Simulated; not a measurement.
All-electron atom: Fr I in [Rn] 7p1 (not the ground configuration).

Calculated with a radial shooting solver on a logarithmic mesh with Libxc functionals: scalar-relativistic Kohn-Sham, BLYP, spin-polarised, spherical densities, finite nucleus; open shells are filled with parallel spins first (spin-orbit coupling, left out, can overturn this in heavy ions); Fermi nuclear charge, rms radius 5.6951 fm.

Energy parts (eV):
| part | energy |
|---|---|
| total | -659862.41 |
| kinetic | 759048.38 |
| electron-nucleus | -1656764.68 |
| Hartree | 249522.78 |
| exchange-correlation | -11668.90 |

Orbitals (lengths in bohr, moments of r in powers of bohr; r(max) is where P^2 peaks; r(90%) holds 90 % of the orbital's charge):
orbital  occ.  eigenvalue (eV)    r(max)  r(90%)       <r^4>
1s up       1        -101318.9  0.008955  0.0273   2.624e-07
1s down     1        -101318.9  0.008955  0.0273   2.624e-07
2s up       1        -18538.47   0.05253  0.0970  0.00003690
2s down     1        -18538.47   0.05253  0.0970  0.00003690
2p up       3        -15679.38   0.04426  0.0934  0.00003193
2p down     3        -15679.37   0.04426  0.0934  0.00003193
3s up       1        -4573.810    0.1483   0.236    0.001310
3s down     1        -4573.809    0.1483   0.236    0.001310
3p up       3        -3767.609    0.1497   0.245    0.001506
3p down     3        -3767.608    0.1497   0.245    0.001506
3d up       5        -3005.445    0.1221   0.230    0.001158
3d down     5        -3005.444    0.1221   0.230    0.001158
4s up       1        -1107.129    0.3316   0.501     0.02747
4s down     1        -1107.128    0.3316   0.501     0.02747
4p up       3        -843.1285    0.3519   0.542     0.03739
4p down     3        -843.1269    0.3519   0.542     0.03739
4d up       5        -556.5040    0.3561   0.580     0.04838
4d down     5        -556.5023    0.3561   0.580     0.04838
4f up       7        -245.3437    0.3141   0.622     0.06424
4f down     7        -245.3419    0.3141   0.622     0.06424
5s up       1        -222.7470    0.7038    1.06      0.5592
5s down     1        -222.7430    0.7038    1.06      0.5592
5p up       3        -144.7081    0.7824    1.21      0.9435
5p down     3        -144.7041    0.7824    1.21      0.9435
5d up       5         -58.7899    0.9072    1.52       2.347
5d down     5         -58.7833    0.9072    1.52       2.346
6s up       1         -29.6692     1.578    2.53       17.80
6s down     1         -29.6489     1.578    2.53       17.81
6p up       3         -13.3783     1.933    3.30       52.04
6p down     3         -13.3601     1.934    3.31       51.99
7p up       1          -1.2200     6.808    11.5        7558

The highest occupied level is 7p up at -1.220 eV. The electron density at the nucleus is 4.461e+06 e/bohr^3 (large components only).

Run time: the run behind this took 0.43 s of wall time on one thread (processor not recorded).
